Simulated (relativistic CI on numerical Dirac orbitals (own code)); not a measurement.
## Sensitivity of the levels of Ds⁸⁶⁺ to α and to the nuclear radius

Method of calculation: Dirac-Coulomb-Breit CI, orbitals from a KLI potential per configuration, derivatives by finite differences, unscaled Slater integrals, QED left out (own radial code, finite nucleus).

Configurations in the expansion (outside the closed core [Ne]): 3s2.3p6.3d6, 3s2.3p5.3d7, 3s2.3p4.3d8, 3s.3p6.3d7, 3p6.3d8, 3s.3p5.3d8, 3s2.3p6.3d5.4s, 3s2.3p6.3d5.4p. Levels of other configurations are missing.

With x = (α/α₀)² − 1 an excitation energy changes as ω = ω₀ + qx; K = 2q/ω₀ is the relative enhancement. Terms are leading LS components, so labels can repeat. The field-shift factor is F = δν/δ⟨r²⟩ for the transition from the lowest level.

Lowest level 3s2.3p6.3d6 3F_4.

| Level | ω₀ (cm⁻¹) | q (cm⁻¹) | F (GHz/fm²) |
| --- | --- | --- | --- |
| 3s2.3p6.3d6 3P_2 | 125932 | 29340 | 0.938 |
| 3s2.3p6.3d6 3P_0 | 420945 | 76590 | 28.3 |
| 3s2.3p6.3d6 5D_4 | 3553587 | 3.811e+06 | 886 |
| 3s2.3p6.3d6 5D_3 | 3564924 | 3.837e+06 | 886 |
| 3s2.3p6.3d6 3H_6 | 3624613 | 3.748e+06 | 887 |
| 3s2.3p6.3d6 3G_5 | 3640749 | 3.776e+06 | 886 |
| 3s2.3p6.3d6 5D_1 | 3641645 | 3.855e+06 | 892 |
| 3s2.3p6.3d6 3F_2 | 3765519 | 3.826e+06 | 887 |
| 3s2.3p6.3d6 3D_3 | 3781363 | 3.812e+06 | 892 |
| 3s2.3p6.3d6 3P_0 | 3895554 | 3.824e+06 | 894 |
| 3s2.3p6.3d6 1G_4 | 3976835 | 3.818e+06 | 906 |
| 3s2.3p6.3d6 3F_3 | 4008012 | 3.836e+06 | 906 |
| 3s2.3p6.3d6 3P_1 | 4018013 | 3.873e+06 | 906 |

At this charge energies of transitions that change n are usually good to better than 1 %, and those within a shell (Δn = 0) to a few per cent.

**Question.** Which transition from the lowest level has the largest |K|?

**Answer.** 3s2.3p6.3d6 5D_3 at 3564924 cm⁻¹, K = 2.15.
